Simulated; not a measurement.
```xyz
13

B    -1.0990    0.1803   -1.5818
C     0.2305   -0.3684   -0.9899
C     0.4717   -0.1655    0.3257
B     1.7274   -0.6464    1.0387
C    -0.6217    0.5798    1.0116
F    -1.6237    0.8548    0.0138
H    -1.0634    1.1798   -2.2454
H    -1.9919   -0.5910   -1.8018
H     0.9752   -0.9049   -1.5727
H     1.9050   -0.4480    2.2079
H     2.5543   -1.2373    0.4090
H    -0.3267    1.5568    1.3985
H    -1.1377    0.0100    1.7866
```

Total charge 0; spin multiplicity 1.

Task: List the B3LYP/def2-TZVPP orbital energies in eV (the Gaussian-basis code of the program). (An estimate is asked.)

Result: the program gave: Occupied: -673.01, -279.64, -277.21, -276.88, -183.55, -183.51, -34.05, -22.24, -19.71, -16.06, -15.47, -14.73, -14.53, -13.20, -11.66, -11.28, -11.17, -10.63, -9.62, -9.22, -8.72, -7.48. Lowest empty: -2.28, 0.00, 0.47, 0.70, 1.26, 1.75, 2.29, 2.45.

B3LYP here is the variant with VWN-RPA as its local correlation; programs differ in this.
